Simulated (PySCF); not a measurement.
A GIAO shielding run with PySCF 2.14.0 with density-fitted response routines (density fitting, non-relativistic, gas phase) on `C=CC[Si@@H](F)Br`, C3H6BrFSi:

```
$ OMP_NUM_THREADS=1 python probes_run.py task.json out

{"job": {"kind": "nmr", "xc": "CAM-B3LYP", "basis": "pcSseg-1", "pop": false}, "charge": 0, "multiplicity": 1}
C      1.994447    -0.180102    -0.533513
C      0.990288     0.517967     0.001960
C     -0.108871    -0.057312     0.836780
Si    -1.684858    -0.235728    -0.147851
F     -2.850867    -0.833500     0.808767
Br    -2.346962     1.758606    -0.852192
H      2.748146     0.301967    -1.160676
H      2.104818    -1.255457    -0.358830
H      0.921542     1.592351    -0.206842
H     -0.331663     0.574559     1.713383
H      0.153680    -1.062558     1.209369
H     -1.554341    -1.136089    -1.318551
```

Hardware: 1 thread of an Arm Neoverse V2, shared host.

(1) How large is the calculation?

(2) How long does it take, and how much memory does it need?

(3) And these other runs on the same molecule and hardware: GIAO shielding at B97-2/pcSseg-1; GIAO shielding at BHandHLYP/pcSseg-1; GIAO shielding at LC-wPBE/pcSseg-1; GIAO shielding at PBE0/6-31G; GIAO shielding at PBE0/STO-3G; GIAO shielding at PBE0/pcSseg-1?

## Answers

(1) 82 electrons, 163 basis functions and 943 auxiliary functions.

(2) 20 s of wall time, with 11 SCF cycles and 6 response iterations; peak memory 0.95 GiB. Times on a shared host scatter by some tens of per cent.

(3) B97-2/pcSseg-1: 163 functions, 14 s; BHandHLYP/pcSseg-1: 163 functions, 14 s; LC-wPBE/pcSseg-1: 163 functions, 24 s; PBE0/6-31G: 88 functions, 7.9 s; PBE0/STO-3G: 53 functions, 4.1 s; PBE0/pcSseg-1: 163 functions, 14 s.
